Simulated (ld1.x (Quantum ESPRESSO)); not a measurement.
**Transferability test, TM potential for radium**

| Item | Value |
| --- | --- |
| Element | radium (Ra) |
| Generator | ld1.x (Quantum ESPRESSO) 7.5 |
| Type | norm-conserving Troullier–Martins (Kleinman–Bylander form) |
| Functional | PBE |
| Relativity | scalar-relativistic |
| Frozen core | [Xe] 4f14 5d10 |
| Valence charge | 10 |
| Reference configuration | 6s2 6p6 6d1 7s1 7p0 |
| Partial waves | 6s (bound): rc 2.25 bohr; 6p (bound): rc 2.35 bohr; 6d (bound): rc 4.20 bohr |
| Local potential | all-electron potential smoothed inside 1.90 bohr (lloc = -2) |
| Core correction | none |

Occupied shells without a wave of their own: 7s. They enter only through the test configuration that unscreens the potential.

Energies are relative to the spin-unpolarised reference configuration 6s2 6p6 6d1 7s1 7p0; without spin polarisation the order of configurations can differ from experiment.

```tsv
valence configuration	charge	ΔE all-electron (eV)	error AE − PS (meV)
6s2 6p6 6d0 7s2 7p0	0	-1.981	+188
6s2 6p6 6d0 7s1 7p0	+1	3.465	+3.9
6s2 6p6 6d0 7s0 7p0	+2	13.612	-370
6s2 6p6 6d0 7s1.5 7p0	+0.5	0.189	+114
6s2 6p6 6d0 7s0 7p2	0	2.830	-185
```

Q: What are ΔE and the potential's error for 6s2 6p6 6d0 7s1 7p1?

A: ΔE = 0.361 eV all-electron; the error (AE − PS) is +21 meV.

Q: What are ΔE and the potential's error for 6s2 6p6 6d1 7s0 7p0?

A: ΔE = 5.099 eV all-electron; the error (AE − PS) is -252 meV.

The 7s level has no wave, so the channel is fitted at the deeper level alone: the likely source of the large errors.

Timing: the run behind this took 1.8 s on one thread (processor not recorded).
